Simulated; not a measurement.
Someone proposes this structure and relaxes it. [B5]−, start arrangement: linear chain.

```xyz
5

B      0.0000     0.0000    -3.3745
B      0.0000     0.0000    -1.6872
B      0.0000     0.0000     0.0000
B      0.0000     0.0000     1.6872
B      0.0000     0.0000     3.3745
```
Charge -1, spin multiplicity 1.

Describe the outcome of relaxing it with B3LYP (VWN5)-D3(BJ)/def2-TZVPD, restricted as run.

After 5 energy evaluations the energy has fallen by 18.0 kcal/mol and the network of the start is kept, and the end is a linear chain B–B–B–B–B. The end point (D∞h): minimum.

Final geometry:
Bonds (Å): B1–B2 1.661, B2–B3 1.513, B3–B4 1.513, B4–B5 1.661; angles (°): B1–B2–B3 180.0, B2–B3–B4 180.0, B3–B4–B5 180.0.

Another start of this set ends 78.0 kcal/mol lower at this level (planar, 7 bonds (2 B with 2 neighbours, 2 B with 3 neighbours, 1 B with 4 neighbours); C2v). The multiplicity was held at 1; other spin states were not compared, and one may lie lower. Bonds are judged by distance (1.2 times the sum of covalent radii, 1.32 for bridging hydrogen, 1.5 where pieces are held stiffly; atoms across a flat four-ring of two O, N, S or halogen bridges, and doubly bridged s-block atoms, are not joined).
